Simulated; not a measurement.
Ideal-gas functions of CH₃F₂NSi (`C=N[SiH](F)F`) at 800 K and 1 bar, from a frequency run at PBE0-D4/def2-TZVP.

Molar mass 95.12 g/mol, point group C1 (symmetry number 1), electronic degeneracy 1, moments of inertia 77.888, 153.083, 203.088 u Å². Harmonic wavenumbers (cm⁻¹, unscaled): 101, 139, 291, 326, 401, 550, 739, 831, 837, 917, 965, 1146, 1225, 1527, 1777, 2318, 3001, 3085.

Use S(trans) = R[1.5 ln M + 2.5 ln T − 1.1517]; rotational temperatures θ = 24.2544 K / I; S(rot) = R[ln(√π/σ · √(T³/θAθBθC)) + 1.5]; for each mode x = 1.438777 ν̃/T, S = R[x/(eˣ − 1) − ln(1 − e⁻ˣ)] and H = RT x/(eˣ − 1); 1 cm⁻¹ = 0.0119627 kJ/mol; R = 8.31446 J/(mol·K).

Task: By hand: the entropy, in J/(mol·K).

Result: Translation 186.2. Rotation: θ = 0.3114, 0.1584, 0.1194 K, giving 121.9. Vibration, mode by mode: 22.51, 19.86, 13.79, 12.87, 11.21, 8.74, 6.54, 5.71, 5.66, 5.04, 4.70, 3.63, 3.25, 2.12, 1.48, 0.67, 0.24, 0.21, in all 128.2. Electronic 0.0. Sum 436.3 J/(mol·K).

Task: By hand: H − E and G − E in kJ/mol, counted from the electronic energy.

Result: Zero-point energy ½ × 20176 × 0.0119627 = 120.7; thermal vibration 51.0; translation, rotation and pV give 4 RT = 26.6. H − E = 198.3 kJ/mol, and G − E = 198.3 − 800 × 436.3/1000 = -150.7 kJ/mol.

Vibration gives 29 % of the entropy, 42.4 J/(mol·K) of it from the modes under 150 cm⁻¹: soft modes count most, and the harmonic formula is weakest for them. The sum counts one conformer and one mirror image; others add a mixing term.

Wall-clock times of runs on this molecule (8 atoms): PBE0-D4/def2-TZVP relaxation, 40 s; PBE0-D4/def2-TZVP vibrational analysis, 2.3 min. They ran on 2 threads of Arm Neoverse V1. The hosts were shared, and the program was a development build.
